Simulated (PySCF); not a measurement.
An unknown is described by computed data only.

Formula: C2H10N2OSi2.

- Rotational structure: rotational constants A, B, C: 5.642, 0.852, 0.828 GHz [GFN2-xTB]
- Dipole: 1.25 D [PBE0/def2-SVPD]
- Triplet: lowest triplet excitation (Tamm–Dancoff): 5.34 eV [TDA PBE0/def2-SVPD]
- UV, first state: lowest singlet excitation: 5.58 eV (222 nm, f = 0.022) [TDDFT PBE0/def2-SVPD]
- 13C NMR: chemical shifts (computed TMS as zero) by class: 59.7 (1 C), 20.3 (1 C) ppm [GIAO PBE0/pcSseg-1]
- NMR, other nuclei: isotropic shieldings of nuclei other than C and H, by class: 236 (2 N), 248 (1 O), 382 (1 Si), 390 (1 Si) ppm [GIAO PBE0/pcSseg-1]

Electronic properties: PySCF, gas phase, density fitting. Levels stand in brackets. NMR shifts are as computed; neighbouring signals can stand in another order in a measured spectrum. Geometry: GFN2-xTB, one conformer, isolated molecule. Each NMR value is the plain mean over a class of atoms that symmetry, rotation or inversion makes alike.

Question: What is the compound? Reason from the data.

Answer: Numbering: `[CH3:1][CH2:2][O:3][SiH:4]1[NH:5][SiH2:6][NH:7]1`. Its formula, C2H10N2OSi2, gives 1 degree of unsaturation: 1 ring and 0 π bonds in the structure found. 2 carbons fall into 2 classes; from least to most shielded: chain sp3 carbon bound to oxygen [C2] (59.7 ppm), methyl carbon [C1] (20.3 ppm). The other shieldings belong to: 236 ppm, nitrogen bridging silicon atoms [N5/N7]; 248 ppm, silyl ether oxygen [O3]; 382 ppm, SiH2 silicon [Si6]; 390 ppm, oxygen-bound silicon [Si4]. The optimised geometry has point group C1 and is an asymmetric top. Structure: `N1[SiH](N[SiH2]1)OCC`. Computed isomers that give other values at the same levels: `C[Si@@H]1NC[Si@H](O)N1` (13C chemical shifts (computed TMS as zero) by class: 32.8 (1 C), 2.3 (1 C) ppm); `C[Si@](N)([SiH3])NC=O` (13C chemical shifts (computed TMS as zero) by class: 168.3 (1 C), 3.1 (1 C) ppm); `C=C[Si](N)(N)O[SiH3]` (13C chemical shifts (computed TMS as zero) by class: 144.2 (1 C), 140.3 (1 C) ppm). The assignments are read from this structure; whether some other isomer fits the data as well wasn't checked.

Shape of the structure used: `[CH3:1][CH2:2][O:3][SiH:4]1[NH:5][SiH2:6][NH:7]1`: C1–C2–O3–Si4 -179°, C2–O3–Si4–N5 -168°.

Wall times with 17 atoms in the input: PBE0/pcSseg-1 NMR shielding (4 runs), 31 to 67 s each; TDDFT PBE0/def2-SVPD, 58 s. They ran on one thread of Arm Neoverse N1 or Arm Neoverse V1. This isn't a like-for-like benchmark. The hosts were shared with other jobs.
